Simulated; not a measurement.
Reaction (formal exchange of groups at the Sn–O bond): `FC(F)(F)[O][SnH3]` + `CC(F)Cl` → `C[C](F)(Cl)[SnH3]` + `OC(F)(F)F`

Gas-phase electronic energies from the program, PBE0-D4/def2-TZVP geometries. CCSD(T)/CBS is the MP2 limit (def2-TZVPP, def2-QZVPP) plus CCSD(T) − MP2 in def2-TZVPP, frozen cores. DFT in def2-TZVPP. B3LYP here is the variant with VWN-RPA as its local correlation; programs differ in this. def2 core potentials past Kr. For Sn outer-core shells are correlated without core-valence functions, which leaves a few kJ/mol of doubt a bond. Each species was taken in one conformer, which may not be the lowest.

`FC(F)(F)[O][SnH3]`:

Z-matrix (Å, degrees):
```
C
F 1 1.361
F 1 1.348 2 105.5
F 1 1.333 2 107.0 3 113.7
O 1 1.309 2 112.5 3 -123.6
Sn 5 2.012 1 121.9 2 37.6
H 6 1.696 5 105.4 1 -80.2
H 6 1.696 5 106.2 1 41.6
H 6 1.694 5 100.0 1 161.2
```

`CC(F)Cl`:

```xyz
8

C     0.619   -0.230   -0.465
C    -0.473    0.131    0.497
F    -1.393   -0.873    0.560
Cl   -1.305    1.626   -0.005
H     1.364    0.564   -0.504
H     1.097   -1.154   -0.132
H     0.203   -0.380   -1.462
H    -0.113    0.317    1.510
```

`C[C](F)(Cl)[SnH3]`:

```xyz
11

C    -0.349   -1.088    1.009
C    -0.643    0.187    0.269
F    -1.857    0.056   -0.366
Cl   -0.807    1.535    1.445
Sn    0.854    0.783   -1.217
H    -1.148   -1.296    1.726
H     0.595   -1.008    1.548
H    -0.286   -1.915    0.299
H     0.981   -0.476   -2.365
H     2.337    0.996   -0.406
H     0.323    2.226   -1.941
```

`OC(F)(F)F`:

Cartesian coordinates in Å:
```
O -0.847 0.677 -0.118
C 0.113 -0.208 0.185
F 0.245 -1.155 -0.755
F -0.198 -0.790 1.327
F 1.315 0.370 0.314
H -0.628 1.106 -0.952
```

(1) Is it downhill or uphill in electronic energy at CCSD(T)/CBS, and by how much? (An estimate is asked.)

(2) What do these levels give: PBE0-D4, ωB97M-V, r2SCAN, B3LYP, MP2/def2-TZVPP, CCSD/def2-TZVPP, CCSD(T)/def2-TZVPP, HF/def2-QZVPP, MP2/def2-QZVPP, SCS-MP2/def2-QZVPP, HF/CBS(def2), CCSD/CBS(def2)? (Estimate.)

Largest T1 diagnostic among the species: 0.013.

Results:

(1) Computed: Uphill: ΔE = +78.2 kJ/mol.

(2) The calculation gave: PBE0-D4 74.4, ωB97M-V 80.1, r2SCAN 81.2, B3LYP 87.8, MP2/def2-TZVPP 75.0, CCSD/def2-TZVPP 80.5, CCSD(T)/def2-TZVPP 76.9, HF/def2-QZVPP 106.5, MP2/def2-QZVPP 76.5, SCS-MP2/def2-QZVPP 83.3, HF/CBS(def2) 106.8, CCSD/CBS(def2) 81.9 kJ/mol.

In def2-TZVPP, CCSD(T) changes the Hartree–Fock value by −27.4 kJ/mol (the triples alone add −3.7 kJ/mol) and MP2 changes it by −29.3 kJ/mol. The D4 term adds −5.5 kJ/mol with B3LYP and −2.9 kJ/mol with PBE0; it sums over pairs of atoms, weighted by their polarisabilities, and B3LYP, whose exchange is more repulsive, gets the larger term.

Wall-clock times of runs on species here (6 to 11 atoms): PBE0-D4/def2-TZVPP single point (4 runs), 1.6 to 5.5 s each on 2 to 4 threads; B97M-V/def2-TZVPP single point (3 runs), 3.9 to 8 s each on 2 to 4 threads; wB97M-V/def2-TZVPP single point (4 runs), 5.5 to 20 s each on 2 to 4 threads; PBE0-D4/def2-TZVP relaxation (4 runs), 16 to 47 s each on 2 to 4 threads, plus one NVIDIA H100 GPU for one of the runs; CCSD(T)/def2-TZVPP single point (4 runs), 3.5 s to 6.6 min each on 2 to 4 threads, plus one NVIDIA H100 GPU for one of the runs; PBE0-D4/def2-TZVP vibrational analysis (3 runs), 60 s to 2.8 min each on 2 to 4 threads. They ran on AMD EPYC 7R13 or Arm Neoverse V1 (where recorded). Some hosts and some GPUs were shared, so the times are rough. The program was a development build.
